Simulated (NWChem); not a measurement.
System: BNH6O2; SMILES of its parts N.B(O)O

The following NWChem deck was run.

```
start job
memory heap 200 mb stack 900 mb global 1100 mb
geometry units angstroms noautoz
  B      0.072829    -0.154760    -0.536954
  H      0.047957     0.055635    -1.756944
  O      1.337904    -0.543298    -0.010935
  H      1.201232    -1.319062     0.540253
  O     -1.036858    -0.874883    -0.001231
  H     -1.586082    -1.223914    -0.704685
  N     -0.106658     1.422936     0.097659
  H     -0.928508     1.903470    -0.267337
  H      0.725972     1.972569    -0.113249
  H     -0.192565     1.347116     1.112680
end
basis spherical
  * library 6-311++g**
end
dft
  xc xpbe96 cpbe96
  iterations 150
  mulliken
end
task dft energy
```

Excerpt of the output:

```
             Northwest Computational Chemistry Package (NWChem) 7.3.0
             --------------------------------------------------------

 C1  symmetry detected

                             Geometry "geometry" -> ""
                             -------------------------

 Output coordinates in angstroms (scale by  1.889725989 to convert to a.u.)

  No.       Tag          Charge          X              Y              Z
 ---- ---------------- ---------- -------------- -------------- --------------
    1 B                    5.0000     0.03961445    -0.20030171    -0.42759337
    2 H                    1.0000    -0.02691696    -0.08268282    -1.65844659
    3 O                    8.0000     1.34236899    -0.44777439     0.09169499
    4 H                    1.0000     1.28008070    -1.18935368     0.70036367
    5 O                    8.0000    -0.99711453    -0.96474597     0.18706059
    6 H                    1.0000    -1.53046179    -1.40687491    -0.47504202
    7 N                    7.0000    -0.25396706     1.40055234     0.09695417
    8 H                    1.0000    -1.11921481     1.78640139    -0.27992682
    9 H                    1.0000     0.52704126     1.99741485    -0.17439890
   10 H                    1.0000    -0.31286691     1.39290022     1.11669363

 Effective nuclear repulsion energy (a.u.)     129.5873014337

  pbe96 is a nonlocal functional; adding pw91lda local functional.

                                 NWChem DFT Module
                                 -----------------

 Summary of "ao basis" -> "ao basis" (spherical)
 ------------------------------------------------------------------------------
       Tag                 Description            Shells   Functions and Types
 ---------------- ------------------------------  ------  ---------------------
 B                         6-311++g**               10       22   5s4p1d
 H                         6-311++g**                5        7   4s1p
 O                         6-311++g**               10       22   5s4p1d
 N                         6-311++g**               10       22   5s4p1d

            General Information
            -------------------
          SCF calculation type: DFT
          Wavefunction type:  closed shell.
          No. of atoms     :    10
          No. of electrons :    34
           Alpha electrons :    17
            Beta electrons :    17
          Charge           :     0
          Spin multiplicity:     1
          Use of symmetry is: off; symmetry adaption is: off
          Maximum number of iterations: 150
          AO basis - number of functions:   130
                     number of shells:    70
          Convergence on energy requested:  1.00D-06
          Convergence on density requested:  1.00D-05
          Convergence on gradient requested:  5.00D-04

              XC Information
              --------------
          PerdewBurkeErnzerhof Exchange Functional  1.000
            Perdew 1991 LDA Correlation Functional  1.000 local
           PerdewBurkeErnz. Correlation Functional  1.000 non-local

             Grid Information
             ----------------
          Grid used for XC integration:  medium
          Radial quadrature: Mura-Knowles
          Angular quadrature: Lebedev.
          Tag              B.-S. Rad. Rad. Pts. Rad. Cut. Ang. Pts.
          ---              ---------- --------- --------- ---------
          B                   0.85       49          12.0       434
          H                   0.35       45          14.0       434
          O                   0.60       49          12.0       434
          N                   0.65       49          13.0       434
          Grid pruning is: on
          Number of quadrature shells:   466
          Spatial weights used:  Erf1

      Superposition of Atomic Density Guess
      -------------------------------------

 Sum of atomic energies:        -231.39586470

      Non-variational initial energy
      ------------------------------

 Total energy =    -233.194599
 1-e energy   =    -571.650177
 2-e energy   =     208.868276
 HOMO         =      -0.366403
 LUMO         =       0.015894

     ---------------------------------------------
      Total Density - Mulliken Population Analysis
     ---------------------------------------------

    Atom       Charge   Shell Charges
 -----------   ------   -------------------------------------------------------
    1 B    5     4.82   1.13  0.86  0.34  0.66  0.89  0.28  0.29  0.08  0.05  0.24
    2 H    1     1.01   0.25  0.55  0.23 -0.04  0.01
    3 O    8     8.71   1.08  0.91  1.03  1.03  2.31  0.76  1.59 -0.08  0.07  0.01
    4 H    1     0.60   0.21  0.28  0.06 -0.01  0.06
    5 O    8     8.70   1.08  0.91  1.03  1.03  2.31  0.76  1.60 -0.09  0.06  0.01
    6 H    1     0.61   0.21  0.27  0.08 -0.00  0.06
    7 N    7     7.64   1.09  0.90  0.77  0.89  1.90  0.60  1.39  0.01  0.07  0.01
    8 H    1     0.64   0.22  0.34  0.05 -0.00  0.03
    9 H    1     0.64   0.22  0.34  0.04 -0.00  0.03
   10 H    1     0.63   0.22  0.34  0.05 -0.01  0.03

   convergence    iter        energy       DeltaE   RMS-Dens  Diis-err
 ---------------- ----- ----------------- --------- --------- ---------
 d= 0,ls=0.0,diis     1   -233.4376272473 -3.63D+02  3.15D-02  1.33D+00
 d= 0,ls=0.0,diis     2   -233.1733265908  2.64D-01  2.50D-02  4.02D+00
 d= 0,ls=0.0,diis     3   -233.5585820915 -3.85D-01  1.44D-03  1.06D-01
 d= 0,ls=0.0,diis     4   -233.5664042903 -7.82D-03  9.19D-04  1.51D-02
 d= 0,ls=0.0,diis     5   -233.5673742709 -9.70D-04  4.06D-04  4.15D-03
  Resetting Diis
 d= 0,ls=0.0,diis     6   -233.5677375702 -3.63D-04  8.48D-05  1.27D-04
 d= 0,ls=0.0,diis     7   -233.5677476555 -1.01D-05  5.79D-05  3.11D-05
 d= 0,ls=0.0,diis     8   -233.5677405805  7.07D-06  4.09D-05  1.05D-04
 d= 0,ls=0.0,diis     9   -233.5677506332 -1.01D-05  5.44D-06  6.46D-07
 d= 0,ls=0.0,diis    10   -233.5677506874 -5.42D-08  1.84D-06  6.82D-08

[...]
```

Level: PBE/6-311++G** (spherical d). Geometry: optimised at PBE0/def2-SVP.
